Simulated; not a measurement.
Results of a calculation; reference values are marked as such.
Am92+, 3 electrons, occupied as [He] 2s1. Code: a radial shooting solver on a logarithmic mesh with Libxc functionals. Model: Dirac Kohn-Sham, PBE, spin-unpolarised, spherical densities, point nucleus.

Unscreened Slater integrals over Kohn-Sham orbitals (cm^-1). Large and small components are both included. Empty in this configuration: 2p1/2.

\begin{tabular}{lr}
integral & value \\ \hline
F0(2s1/2,2s1/2) & 3873300 \\
F0(2s1/2,1s1/2) & 5726100 \\
G0(2s1/2,1s1/2) & 800240 \\
F0(2s1/2,2p1/2) & 4245600 \\
G1(2s1/2,2p1/2) & 2036100 \\
F0(1s1/2,1s1/2) & 1.6348e+07 \\
F0(1s1/2,2p1/2) & 6879500 \\
G1(1s1/2,2p1/2) & 1086300 \\
F0(2p1/2,2p1/2) & 4888000 \\
\end{tabular}

Cost: the calculation behind this took 0.03 s of wall time on one thread (processor not recorded).
